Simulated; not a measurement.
Reaction (ligand exchange at a Zn–N bond): `[NH2][Zn][NH2]` + CH₃OH → `C[O][Zn][NH2]` + NH₃

Gas-phase electronic energies from the program, PBE0-D4/def2-TZVP geometries. CCSD(T)/CBS is the MP2 limit (def2-TZVPP, def2-QZVPP) plus CCSD(T) − MP2 in def2-TZVPP, frozen cores. This one scheme is used for every species. DFT in def2-TZVPP. B3LYP here is the variant with VWN-RPA as its local correlation; programs differ in this. HSE06 is defined as in plane-wave codes. Scalar relativity is left out up to krypton. One conformer a species, not always the lowest.

| level | ΔE (kJ/mol) | difference from CCSD(T)/CBS |
| --- | --- | --- |
| LDA (SPW92) | -9.6 | 5.5 |
| PBE-D4 | -15.2 | -0.1 |
| BLYP-D4 | -19.8 | -4.7 |
| r2SCAN-D4 | -17.7 | -2.6 |
| B97M-V | -22.1 | -7.0 |
| PBE0-D4 | -13.8 | 1.3 |
| B3LYP-D4 | -17.9 | -2.8 |
| r2SCANh-D4 | -16.7 | -1.6 |
| r2SCAN0-D4 | -15.4 | -0.3 |
| HSE06-D4 | -13.8 | 1.3 |
| BHLYP-D4 | -17.7 | -2.6 |
| CAM-B3LYP-D4 | -16.1 | -1.0 |
| ωB97X-V | -15.8 | -0.7 |
| ωB97M-V | -13.8 | 1.3 |
| B2PLYP | -16.7 | -1.6 |
| PBE-QIDH | -13.9 | 1.2 |
| PBE | -14.3 | 0.8 |
| revPBE | -15.4 | -0.3 |
| BLYP | -18.1 | -3.0 |
| r2SCAN | -17.4 | -2.3 |
| PBE0 | -12.9 | 2.2 |
| B3LYP | -16.4 | -1.3 |
| r2SCANh | -16.3 | -1.2 |
| r2SCAN0 | -15.0 | 0.1 |
| HSE06 | -13.0 | 2.1 |
| BHLYP | -16.3 | -1.2 |
| CAM-B3LYP | -15.1 | 0.0 |
| LC-ωPBE | -12.3 | 2.8 |
| RPA@PBE/def2-TZVPP | -17.1 | -2.0 |
| HF/def2-SVP | -30.5 | -15.4 |
| MP2/def2-SVP | -30.9 | -15.8 |
| CCSD(T)/def2-SVP | -31.8 | -16.7 |
| HF/def2-TZVPP | -19.9 | -4.8 |
| MP2/def2-TZVPP | -14.0 | 1.1 |
| SCS-MP2/def2-TZVPP | -16.0 | -0.9 |
| CCSD(T)/def2-TZVPP | -15.8 | -0.7 |
| HF/def2-QZVPP | -21.1 | -6.0 |
| MP2/def2-QZVPP | -14.0 | 1.1 |
| SCS-MP2/def2-QZVPP | -15.9 | -0.8 |
| HF/CBS(def2) | -21.3 | -6.2 |
| CCSD(T)/CBS | -15.1 | 0 |

Largest T1 diagnostic among the species: 0.016.

In def2-TZVPP, CCSD(T) changes the Hartree–Fock value by +4.1 kJ/mol (the triples alone add −0.1 kJ/mol) and MP2 changes it by +5.9 kJ/mol. Leaving LDA and LC-ωPBE aside and taking each functional with its dispersion term where it has one, the values spread over 8.3 kJ/mol, from B97M-V to PBE0-D4. LDA lies +4.7 kJ/mol from PBE without D4. At CCSD(T), def2-SVP lies −16.7 kJ/mol from the extrapolated value and def2-TZVPP −0.7 kJ/mol.

CCSD(T)/CBS has its own doubt, a few kJ/mol, so smaller differences from it don't rank the levels.

Wall-clock times of runs on species here (4 to 9 atoms): CCSD(T)/def2-SVP single point (2 runs), 0.51 to 0.55 s each on 2 threads; PBE0-D4/def2-TZVPP single point (4 runs), 0.46 to 1.2 s each on 2 to 4 threads; B3LYP-D4/def2-TZVPP single point (4 runs), 0.83 to 1.9 s each on 2 to 4 threads; r2SCAN-D4/def2-TZVPP single point (4 runs), 1.2 to 2.6 s each on 2 to 4 threads; CCSD(T)/def2-TZVPP single point (2 runs), 1.6 to 6.5 s each on 2 threads; CCSD(T)/def2-QZVPP single point (2 runs), 10 to 87 s each on 2 threads. They ran on AMD EPYC 7R13 or AMD EPYC 9R45 (where recorded). Some hosts were shared with other jobs. The program was a development build.
